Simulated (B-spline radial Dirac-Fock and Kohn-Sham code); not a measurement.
**Auger decay of the 4p3/2 hole in Ac**

System: neutral actinium in the configuration [Rn] 6d2 7s1 (not the ground configuration).

Level of theory: independent-particle radiative and Coulomb Auger rates from relativistic LDA hole-state orbitals, with Dirac-Fock energies; an atomic code on a B-spline grid. Kinetic energies are configuration averages from the vacuum level; the two-hole energies are estimated from single-hole states.

| transition | kinetic energy (eV) | width (meV) | share (%) |
| --- | --- | --- | --- |
| N3-N4O2 | 3.64 | 161 | 1.7 |
| N3-N5O2 | 38.72 | 1190 | 12.6 |
| N3-N4O3 | 47.51 | 493 | 5.3 |
| N3-N5O3 | 83.13 | 1350 | 14.4 |
| N3-N4O4 | 141.5 | 165 | 1.8 |
| N3-N4O5 | 147.6 | 259 | 2.8 |
| N3-N5O4 | 176.4 | 1130 | 12.0 |
| N3-N5O5 | 183.4 | 1360 | 14.5 |
| N3-N5P1 | – | 204 | 2.2 |
| N3-N5P2 | 245.9 | 181 | 1.9 |
| N3-N5P3 | 253.7 | 189 | 2.0 |
| N3-N7O1 | 315.0 | 181 | 1.9 |
| N3-N7O2 | 376.2 | 151 | 1.6 |
| N3-N6O3 | 411.8 | 499 | 5.3 |
| N3-N7O3 | 420.5 | 607 | 6.5 |
| N3-N7O5 | 520.6 | 103 | 1.1 |

A dash stands for an energy that rests on an unreliable hole state.

Coster-Kronig rates are the weakest part of this model and often come out 1.5 to 2.5 times too large. The listed channels hold 88 % of the non-radiative rate. Summed by principal shells, of 9.39 eV in all: NNO 84.0 %, NNP 9.9 %, NOO 4.0 %, NNN 1.1 %, NOP 0.8 %, NNQ 0.2 %.

Values without a named source are computed, but for edge energies of neutral atoms, which are taken from tables.
